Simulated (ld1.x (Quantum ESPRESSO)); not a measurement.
**Plane-wave convergence, TM potential for radon**

```
Element                 : radon (Rn)
Generator               : ld1.x (Quantum ESPRESSO) 7.5
Type                    : norm-conserving Troullier–Martins (Kleinman–Bylander form)
Functional              : LDA (PZ)
Relativity              : scalar-relativistic
Frozen core             : [Xe] 4f14 5d10
Valence charge          : 8
Reference configuration : 6s2 6p4 (charge +2)
Partial waves           : 6s (bound): rc 1.70 bohr; 6p (bound): rc 1.65 bohr
Local potential         : all-electron potential smoothed inside 1.65 bohr (lloc = -1)
Core correction         : a·sin(br)/r model core, default radius (core density twice the valence density)
```

The pseudo-atom Hamiltonian at the reference potential is diagonalised in spherical Bessel functions j_l(qr) that vanish at 20 bohr, with q² up to the cutoff. All-electron valence levels (Ry): 6s -3.0042, 6p -1.8531.

Q: How do the lowest levels (Ry) of each channel move with the cutoff, and are there ghosts?

A:

```tsv
cutoff (Ry)	s #1	s #2	p #1	d #1	f #1	Σ f·Δε (mRy)
8	-2.9646	-1.3714	-1.7771	-1.6888	-0.3558	389.7
12	-2.9726	-2.7823	-1.8128	-2.1465	-0.3690	230.9
18	-5.1899	-2.9770	-1.8369	-2.5864	-0.3817	125.6
25	-6.5034	-2.9893	-1.8389	-2.7897	-0.3892	92.9
35	-7.3242	-3.0029	-1.8462	-2.9123	-0.3927	36.8
45	-7.4681	-3.0047	-1.8523	-2.9372	-0.3934	8.7
55	-7.4853	-3.0049	-1.8525	-2.9423	-0.3935	7.3
70	-7.4860	-3.0054	-1.8533	-2.9432	-0.3935	3.3
90	-7.4861	-3.0055	-1.8534	-2.9433	-0.3935	2.5
110	-7.4863	-3.0055	-1.8538	-2.9433	-0.3935	0.9
140	-7.4863	-3.0055	-1.8539	-2.9433	-0.3935	0.7
400	-7.4863	-3.0055	-1.8540	-2.9433	-0.3935	0.0
```

Result: ghost states, extra bound levels that the all-electron valence spectrum of the same l lacks: s at -101.9 eV, d at -40.0 eV, p at -17.8 eV (a true bound ghost makes a file unfit for plane-wave use); 10 mRy is reached at 45 Ry and 1 mRy at 110 Ry.

Time and hardware: the run behind this took 1.9 s on one thread (processor not recorded).
